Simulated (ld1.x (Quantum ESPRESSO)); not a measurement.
**Scattering properties, PAW potential for caesium**

```
Element                 : Cs (Z = 55)
Generator               : ld1.x (Quantum ESPRESSO) 7.5
Type                    : PAW
Functional              : LDA (PZ)
Relativity              : fully relativistic
Frozen core             : [Kr] 4d10
Valence charge          : 9
Reference configuration : 5s2 5p6 5d0 6s1 6p0
Partial waves           : 5s (bound): rcut 2.45, rcutus 3.15 bohr; 6s (bound): rcut 2.45, rcutus 3.15 bohr; 5p (bound): rcut 2.90, rcutus 4.05 bohr; 6p (bound, empty): rcut 2.90, rcutus 4.05 bohr; 5d (bound, empty): rcut 3.60, rcutus 4.55 bohr; 5d channel at 4.05 Ry: rcut 3.60, rcutus 4.55 bohr; 4f channel at 0.5 Ry: rcut 3.50, rcutus 4.00 bohr
Local potential         : all-electron potential smoothed inside 3.65 bohr (lloc = -1)
Core correction         : Bessel-smoothed model core, default radius (core density twice the valence density)
Augmentation charge     : BESSEL, radius 2.00 bohr
```

Open shells are filled in proportion to 2j + 1 (rel_dist='average').

The phase is arctan(r·u′/u) with u = r·R(r), unwrapped; energies in Ry, scanned from -4 to 5 Ry. A pole is an energy at which the radial function vanishes at the test radius. The pseudo phase is shifted by a multiple of π to meet the all-electron one at the reference energy, and phase errors are pseudo minus all-electron; the curves can meet again beyond the range given. Levels narrower than the energy grid can be missing from the lists of poles.

Problem. For each channel, where are the poles, and over which energies does the pseudopotential scatter like the atom?

Solution.

```
channel  radius (bohr)  reference energy (Ry)  poles, all-electron      poles, pseudo  unbroken range about the reference energy with phases within 0.05 rad  phase error 1 Ry above the reference energy (rad)
      s           4.95                  -0.16    -1.97, 0.43, 2.95  -1.97, 0.41, 1.85                                                              below 0.8                                             -0.050
   p1/2           4.95                  -0.06    -1.07, 0.87, 3.51  -1.07, 0.62, 2.53                                                              below 0.2                                             -0.319
   p3/2           4.95                  -0.06    -0.94, 0.95, 3.64  -0.94, 0.61, 2.58                                                              below 0.1                                             -0.571
   d3/2           4.95                  -0.04     0.21, 1.92, 4.77   0.19, 1.83, 4.78                                                              below 0.4                                             -0.588
   d5/2           4.95                  -0.03     0.22, 1.95, 4.81   0.19, 1.78, 4.81                                                              below 0.3                                             -0.821
   f5/2           4.95                   0.50     0.62, 1.54, 3.58         0.65, 2.85                                                             0.4 to 0.6                                             +0.545
   f7/2           4.95                   0.50     0.63, 1.55, 3.58         0.66, 2.86                                                             0.4 to 0.6                                             +0.569
```

The ghost test of this file was not conclusive.

Phases in the p1/2 channel:

| E (Ry) | all-electron | pseudo |
| --- | --- | --- |
| -4.00 | 1.467 | 1.467 |
| -3.76 | 1.463 | 1.463 |
| -3.52 | 1.460 | 1.459 |
| -3.28 | 1.455 | 1.455 |
| -3.04 | 1.450 | 1.450 |
| -2.80 | 1.445 | 1.444 |
| -2.56 | 1.438 | 1.438 |
| -2.32 | 1.431 | 1.430 |
| -2.08 | 1.422 | 1.421 |
| -1.84 | 1.410 | 1.409 |
| -1.60 | 1.395 | 1.394 |
| -1.36 | 1.372 | 1.370 |
| -1.12 | 1.201 | 1.197 |
| -0.88 | -1.785 | -1.787 |
| -0.64 | -1.843 | -1.845 |
| -0.40 | -1.933 | -1.936 |
| -0.16 | -2.156 | -2.158 |
| 0.08 | -3.153 | -3.172 |
| 0.32 | -4.321 | -4.379 |
| 0.56 | -4.584 | -4.667 |
| 0.80 | -4.691 | -4.856 |
| 1.04 | -4.760 | -5.428 |
| 1.28 | -4.825 | -7.376 |
| 1.52 | -4.911 | -7.662 |
| 1.76 | -5.093 | -7.750 |
| 2.00 | -5.916 | -7.796 |
| 2.24 | -7.350 | -7.827 |
| 2.48 | -7.633 | -7.850 |
| 2.72 | -7.732 | -7.869 |
| 2.96 | -7.784 | -7.885 |
| 3.20 | -7.820 | -7.901 |
| 3.44 | -7.847 | -7.917 |
| 3.68 | -7.871 | -7.933 |
| 3.92 | -7.896 | -7.951 |
| 4.16 | -7.923 | -7.973 |
| 4.40 | -7.958 | -7.999 |
| 4.64 | -8.012 | -8.035 |
| 4.88 | -8.124 | -8.086 |

The run behind this needed 3.4 s on one thread (processor not recorded).
